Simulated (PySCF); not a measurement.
**Trend along the sixth-period p block: MBr cations**

PBE with double-zeta basis sets in PySCF, for the lowest determinant that a PBE0 search found; no spin–orbit coupling. De refers to high-spin ground-configuration atoms (the charge goes to the atom of lower measured ionisation energy or higher electron affinity, which is not always the lowest computed limit). A positive dipole points towards Br; it is taken about the centre of mass and depends on that origin.

```json
{"M": "Tl", "basis": "def2-SVP", "charged atom": "Tl+", "state (unpaired electrons)": "doublet (π ↑)", "Re (Å)": "3.262", "ωe (cm⁻¹)": "79.6", "De (eV)": "n/a", "μ (D)": "-1.61"}
{"M": "Pb", "basis": "def2-SVP", "charged atom": "Pb+", "state (unpaired electrons)": "singlet (closed shell)", "Re (Å)": "2.541", "ωe (cm⁻¹)": "250", "De (eV)": "n/a", "μ (D)": "-3.25"}
{"M": "Bi", "basis": "def2-SVP", "charged atom": "Bi+", "state (unpaired electrons)": "doublet (π ↑)", "Re (Å)": "2.526", "ωe (cm⁻¹)": "258", "De (eV)": "n/a", "μ (D)": "-2.14"}
{"M": "At", "basis": "def2-SVP", "charged atom": "At+", "state (unpaired electrons)": "doublet (π ↑)", "Re (Å)": "2.543", "ωe (cm⁻¹)": "252", "De (eV)": "n/a", "μ (D)": "-0.25"}
```

The shortest bond is that of BiBr⁺ (2.526 Å), the longest that of TlBr⁺ (3.262 Å).

De is n/a where a free atom or ion gave no sound limit at this level.

The state changes along the series, so neighbouring rows are not always alike in their bonding.

Spin–orbit coupling is left out, which matters for elements this heavy, above all for dissociation energies. Counting both spins, an empty level lies below a filled one in some of these solutions, because spin and occupation are held. States were picked by a PBE0 search and need not be the measured ground states.
